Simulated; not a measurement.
Ne III, 8 electrons, occupied as 2s2 2p6 (not the ground configuration). Calculated with a radial shooting solver on a logarithmic mesh with Libxc functionals: scalar-relativistic Kohn-Sham, PBE, spin-polarised, spherical densities, finite nucleus; Fermi nuclear charge, rms radius 3.0055 fm.

Unscreened Slater integrals over Kohn-Sham orbitals (eV). They are taken over the spin-up orbitals.

| integral | value |
|---|---|
| F0(2p,2p) | 36.535 |
| F2(2p,2p) | 16.670 |
| F0(2p,2s) | 34.149 |
| G1(2p,2s) | 19.885 |
| F0(2s,2s) | 32.589 |

Timing: the calculation behind this needed 0.06 s of wall time on one thread (processor not recorded).
